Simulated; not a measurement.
Ionisation ladder of thorium, from Th IX to Th XVI. Each ion is in the ground configuration listed by NIST, and IE = E(next ion) - E(this ion). Calculated with a radial shooting solver on a logarithmic mesh with Libxc functionals: scalar-relativistic Kohn-Sham, PBEsol, spin-unpolarised, spherical densities, point nucleus.

Th IX: configuration [Hg] 6p2; IE, Delta-SCF (eV) 112.26; <r> HOMO (bohr) 1.66; IE, NIST (eV) 118; kind theory; error (eV) -5.7
Th X: configuration [Hg] 6p1; IE, Delta-SCF (eV) 125.77; <r> HOMO (bohr) 1.62; IE, NIST (eV) 133; kind theory; error (eV) -7.2
Th XI: configuration [Hg]; IE, Delta-SCF (eV) 169.22; <r> HOMO (bohr) 1.40; IE, NIST (eV) 165; kind theory; error (eV) +4.2
Th XII: configuration [Xe] 4f14 5d10 6s1; IE, Delta-SCF (eV) 185.21; <r> HOMO (bohr) 1.38; IE, NIST (eV) 181; kind theory; error (eV) +4.2
Th XIII: configuration [Xe] 4f14 5d10; IE, Delta-SCF (eV) 265.71; <r> HOMO (bohr) 0.896; IE, NIST (eV) 262; kind theory; error (eV) +3.7
Th XIV: configuration [Xe] 4f14 5d9; IE, Delta-SCF (eV) 290.39; <r> HOMO (bohr) 0.884; IE, NIST (eV) 285; kind theory; error (eV) +5.4
Th XV: configuration [Xe] 4f14 5d8; IE, Delta-SCF (eV) 315.56; <r> HOMO (bohr) 0.873; IE, NIST (eV) 310; kind theory; error (eV) +5.6
Th XVI: configuration [Xe] 4f14 5d7; IE, Delta-SCF (eV) 341.20; <r> HOMO (bohr) 0.862; IE, NIST (eV) 336; kind theory; error (eV) +5.2

Reference values: NIST Atomic Spectra Database (exp. = measured, semi-emp. = semi-empirical, theory = theoretical value adopted there). The ionisation energy per charge of the ion left behind rises most, in proportion, at Th XIII ([Xe] 4f14 5d10), from 15.434 to 20.439 eV. Spin polarisation and multiplet splitting are left out, so open shells lie too high by an amount that depends on their filling. Spin-orbit splitting is averaged out at the scalar-relativistic level.

Beside tabulated values, note that spin-unpolarised runs miss the spin-polarisation part of the exchange energy of open shells, and scalar-relativistic runs lack spin-orbit coupling.

Time and hardware: 9 timed runs behind this needed 0.21 to 5.5 s of wall time each (median 0.22 s), on one thread (processor not recorded).
